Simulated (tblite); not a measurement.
Parent: `[CH3:1][C:2](=[S:3])[C:4]1=[CH:5][SiH2:6][CH:7]=[CH:8][CH2:9]1` with C1–C2–C4–C5 -17°, C4–C5–Si6–C7 -15°, C5–Si6–C7–C8 15°, C7–C8–C9–C4 -21°, C2–C4–C9–C8 -162°, C7H10SSi.

Computed geometry: GFN2-xTB, gas phase. One conformer each, not checked by frequencies here.

```csv
coordinate of the parent,value
C1–C2,1.495 Å
C2=S3,1.641 Å
C2–C4,1.456 Å
C4=C5,1.345 Å
C5–Si6,1.875 Å
Si6–C7,1.868 Å
C7=C8,1.328 Å
C8–C9,1.494 Å
C4–C9,1.505 Å
C1–C2–S3,118.7°
C1–C2–C4,120.0°
S3–C2–C4,121.3°
C2–C4–C5,121.1°
C2–C4–C9,115.2°
C5–C4–C9,123.6°
C4–C5–Si6,123.3°
C5–Si6–C7,100.6°
Si6–C7–C8,121.3°
C7–C8–C9,127.0°
C4–C9–C8,118.9°
```

Task: How does the shared frame change in `[CH3:1][C:2](=[S:3])[C:4]1=[CH:5][Si@H:6]([OH:7])[CH:8]=[CH:9][CH2:10]1` with C1–C2–C4–C5 3°, C5–Si6–O7–H -62°, C4–C5–Si6–O7 150°, C5–Si6–C8–C9 -27°, C8–C9–C10–C4 38°, C2–C4–C10–C9 144°, C7H10OSSi? Atoms pair as C1 = C1, C2 = C2, S3 = S3, C4 = C4, C5 = C5, Si6 = Si6, C7 = C8, C8 = C9, C9 = C10 (parent first).

Result: 
```csv
parent,relative,value in the relative,change
C1–C2,C1–C2,1.496 Å,+0.001
C2=S3,C2=S3,1.642 Å,+0.001
C2–C4,C2–C4,1.453 Å,-0.003
C4=C5,C4=C5,1.347 Å,+0.002
C5–Si6,C5–Si6,1.881 Å,+0.006
Si6–C7,Si6–C8,1.873 Å,+0.005
C7=C8,C8=C9,1.327 Å,-0.001
C8–C9,C9–C10,1.498 Å,+0.004
C4–C9,C4–C10,1.507 Å,+0.002
C1–C2–S3,C1–C2–S3,118.0°,-0.7
C1–C2–C4,C1–C2–C4,119.8°,-0.2
S3–C2–C4,S3–C2–C4,122.2°,+0.9
C2–C4–C5,C2–C4–C5,121.8°,+0.7
C2–C4–C9,C2–C4–C10,116.9°,+1.7
C5–C4–C9,C5–C4–C10,121.3°,-2.3
C4–C5–Si6,C4–C5–Si6,121.5°,-1.8
C5–Si6–C7,C5–Si6–C8,99.0°,-1.6
Si6–C7–C8,Si6–C8–C9,119.5°,-1.8
C7–C8–C9,C8–C9–C10,124.8°,-2.2
C4–C9–C8,C4–C10–C9,116.4°,-2.5
```

Of the parent's bonds, C5–Si6 and Si6–C7 change most and about equally (+0.005 to +0.006 Å). Bonds of the relative outside the shared frame: Si6–O7 1.629 Å. Point group C1 → C1.

Task: How does the shared frame change in `[CH3:1][C:2](=[S:3])[C@@H:4]1[CH2:5][CH:6]=[CH:7][SiH2:8][CH2:9]1` with C1–C2–C4–C5 45°, C2–C4–C5–C6 173°, C4–C5–C6–C7 30°, C6–C7–Si8–C9 1°, C7–Si8–C9–C4 -32°, C7H12SSi? Atoms pair as C1 = C1, C2 = C2, S3 = S3, C4 = C4, C5 = C9, Si6 = Si8, C7 = C7, C8 = C6, C9 = C5 (parent first).

Result: 
| parent | relative | value in the relative | change |
| --- | --- | --- | --- |
| C1–C2 | C1–C2 | 1.489 Å | -0.006 |
| C2=S3 | C2=S3 | 1.627 Å | -0.014 |
| C2–C4 | C2–C4 | 1.498 Å | +0.042 |
| C4=C5 | C4–C9 | 1.537 Å | +0.192 |
| C5–Si6 | C9–Si8 | 1.905 Å | +0.030 |
| Si6–C7 | Si8–C7 | 1.876 Å | +0.008 |
| C7=C8 | C7=C6 | 1.328 Å | 0.000 |
| C8–C9 | C6–C5 | 1.499 Å | +0.005 |
| C4–C9 | C4–C5 | 1.532 Å | +0.027 |
| C1–C2–S3 | C1–C2–S3 | 120.7° | +2.0 |
| C1–C2–C4 | C1–C2–C4 | 119.1° | -0.9 |
| S3–C2–C4 | S3–C2–C4 | 120.2° | -1.1 |
| C2–C4–C5 | C2–C4–C9 | 108.5° | -12.6 |
| C2–C4–C9 | C2–C4–C5 | 112.6° | -2.6 |
| C5–C4–C9 | C9–C4–C5 | 111.4° | -12.2 |
| C4–C5–Si6 | C4–C9–Si8 | 109.0° | -14.3 |
| C5–Si6–C7 | C9–Si8–C7 | 102.6° | +2.0 |
| Si6–C7–C8 | Si8–C7–C6 | 122.7° | +1.4 |
| C7–C8–C9 | C7–C6–C5 | 125.4° | -1.6 |
| C4–C9–C8 | C4–C5–C6 | 114.1° | -4.8 |

Of the parent's bonds, C4–C5 changes most (+0.192 Å). Point group C1 → C1.

Task: How does the shared frame change in `[CH3:1][C:2](=[S:3])[CH2:4][C:5]1=[CH:6][SiH2:7][CH:8]=[CH:9][CH2:10]1` with C1–C2–C4–C5 85°, C2–C4–C5–C6 -96°, C5–C6–Si7–C8 -10°, C6–Si7–C8–C9 10°, C8–C9–C10–C5 -14°, C4–C5–C10–C9 -164°, C8H12SSi? Atoms pair as C1 = C2, C2 = C4, C4 = C5, C5 = C6, Si6 = Si7, C7 = C8, C8 = C9, C9 = C10 (parent first).

Result: 
```json
{"parent": "C1–C2", "relative": "C2–C4", "value in the relative": "1.495 Å", "change": "0.000"}
{"parent": "C2–C4", "relative": "C4–C5", "value in the relative": "1.523 Å", "change": "+0.067"}
{"parent": "C4=C5", "relative": "C5=C6", "value in the relative": "1.329 Å", "change": "-0.016"}
{"parent": "C5–Si6", "relative": "C6–Si7", "value in the relative": "1.872 Å", "change": "-0.003"}
{"parent": "Si6–C7", "relative": "Si7–C8", "value in the relative": "1.869 Å", "change": "+0.001"}
{"parent": "C7=C8", "relative": "C8=C9", "value in the relative": "1.327 Å", "change": "-0.001"}
{"parent": "C8–C9", "relative": "C9–C10", "value in the relative": "1.496 Å", "change": "+0.002"}
{"parent": "C4–C9", "relative": "C5–C10", "value in the relative": "1.497 Å", "change": "-0.008"}
{"parent": "C1–C2–C4", "relative": "C2–C4–C5", "value in the relative": "107.5°", "change": "-12.5"}
{"parent": "C2–C4–C5", "relative": "C4–C5–C6", "value in the relative": "121.1°", "change": "0.0"}
{"parent": "C2–C4–C9", "relative": "C4–C5–C10", "value in the relative": "113.0°", "change": "-2.2"}
{"parent": "C5–C4–C9", "relative": "C6–C5–C10", "value in the relative": "125.9°", "change": "+2.3"}
{"parent": "C4–C5–Si6", "relative": "C5–C6–Si7", "value in the relative": "122.9°", "change": "-0.4"}
{"parent": "C5–Si6–C7", "relative": "C6–Si7–C8", "value in the relative": "100.9°", "change": "+0.3"}
{"parent": "Si6–C7–C8", "relative": "Si7–C8–C9", "value in the relative": "122.1°", "change": "+0.8"}
{"parent": "C7–C8–C9", "relative": "C8–C9–C10", "value in the relative": "127.0°", "change": "0.0"}
{"parent": "C4–C9–C8", "relative": "C5–C10–C9", "value in the relative": "119.0°", "change": "+0.1"}
```

Of the parent's bonds, C2–C4 changes most (+0.067 Å). Bonds of the relative outside the shared frame: C1–C2 1.487, C2=S3 1.627 Å. Point group C1 → C1.

Task: How does the shared frame change in `[CH3:1][C:2](=[S:3])[C:4]1=[CH:5][Si@H:6]([Cl:7])[CH:8]=[CH:9][CH2:10]1` with C1–C2–C4–C5 13°, C4–C5–Si6–Cl7 140°, C5–Si6–C8–C9 -21°, C8–C9–C10–C4 30°, C2–C4–C10–C9 153°, C7H9ClSSi? Atoms pair as C1 = C1, C2 = C2, S3 = S3, C4 = C4, C5 = C5, Si6 = Si6, C7 = C8, C8 = C9, C9 = C10 (parent first).

Result: 
```tsv
parent	relative	value in the relative	change
C1–C2	C1–C2	1.494 Å	-0.001
C2=S3	C2=S3	1.640 Å	-0.001
C2–C4	C2–C4	1.456 Å	0.000
C4=C5	C4=C5	1.346 Å	+0.001
C5–Si6	C5–Si6	1.875 Å	0.000
Si6–C7	Si6–C8	1.869 Å	+0.001
C7=C8	C8=C9	1.328 Å	0.000
C8–C9	C9–C10	1.495 Å	+0.001
C4–C9	C4–C10	1.506 Å	+0.001
C1–C2–S3	C1–C2–S3	118.7°	0.0
C1–C2–C4	C1–C2–C4	119.9°	-0.1
S3–C2–C4	S3–C2–C4	121.4°	+0.1
C2–C4–C5	C2–C4–C5	121.1°	0.0
C2–C4–C9	C2–C4–C10	116.0°	+0.8
C5–C4–C9	C5–C4–C10	122.8°	-0.8
C4–C5–Si6	C4–C5–Si6	121.9°	-1.4
C5–Si6–C7	C5–Si6–C8	100.6°	0.0
Si6–C7–C8	Si6–C8–C9	119.9°	-1.4
C7–C8–C9	C8–C9–C10	126.1°	-0.9
C4–C9–C8	C4–C10–C9	117.9°	-1.0
```

No shared bond changes by more than 0.004 Å. Bonds of the relative outside the shared frame: Si6–Cl7 2.026 Å. Point group C1 → C1.

Time and hardware: 5 timed runs behind this (GFN2-xTB geometry optimisation; inputs of 19 to 22 atoms) needed 0.65 to 1.5 s of wall time each (median 0.89 s), on one thread of Arm Neoverse V1 or Arm Neoverse V2. The hosts were shared with other jobs, which can slow a run.
